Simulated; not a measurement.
A series at In: from `[InH3]`, ligands are replaced one by one, each step taking up CH₃OH and setting free H₂; n counts the steps. PBE0-D4/def2-TZVP geometries. Each molecule was computed in one conformer, which needn't be the lowest.

CBS adds triple-zeta CCSD(T) − MP2 to the MP2 limit, frozen cores; atoms without spin–orbit coupling. Elements past krypton have def2 core potentials. Outer-core shells of In are correlated without core-valence functions. Spin–orbit coupling is left out.

| n | molecule | atomization energy, CCSD(T)/CBS (kJ/mol) |
| --- | --- | --- |
| 0 | `[InH3]` | 736.1 |
| 1 | `C[O][InH2]` | ? |
| 2 | `C[O][InH][O]C` | 4152.6 |
| 3 | `C[O][In]([O]C)[O]C` | 5832.5 |

Task: By hand: fit a straight line y = ȳ + b (n − n̄) to the 3 given rows and predict n = 1.

Result: n̄ = 1.667, ȳ = 3573.73; Σ(n − n̄)(y − ȳ) = 7934.03, Σ(n − n̄)² = 4.667, so b = 1700.03 kJ/mol a step. Prediction: 3573.73 + (1700.03) × (-0.667) = 2439.8 kJ/mol.

Task: By hand: compare with the computed value, 2451.9 kJ/mol, and give the steps along the whole series.

Result: The line misses by 12.1 kJ/mol (computed minus predicted). Steps: 1715.8, 1700.7, 1679.9 kJ/mol.

The steps differ by up to 35.9 kJ/mol, small against a whole step but well beyond the method's doubt, so the ligands' effects don't simply add. The miss is 0.2 % of the series' range. The energies themselves are unsure by some kJ/mol a bond, though much of that is common to the series.

Wall times of runs on species here (4 to 16 atoms): PBE0-D4/def2-TZVP relaxation (4 runs), 6.5 s to 2.6 min each on 2 to 4 threads, plus one NVIDIA H100 GPU for one of the runs; PBE0-D4/def2-TZVP vibrational analysis (4 runs), 30 s to 3.9 min each on 2 to 4 threads, plus one NVIDIA H100 GPU for one of the runs. They ran on various AMD EPYC and Arm Neoverse processors (where recorded). Some hosts and some GPUs were shared with other jobs. The program was a development build.
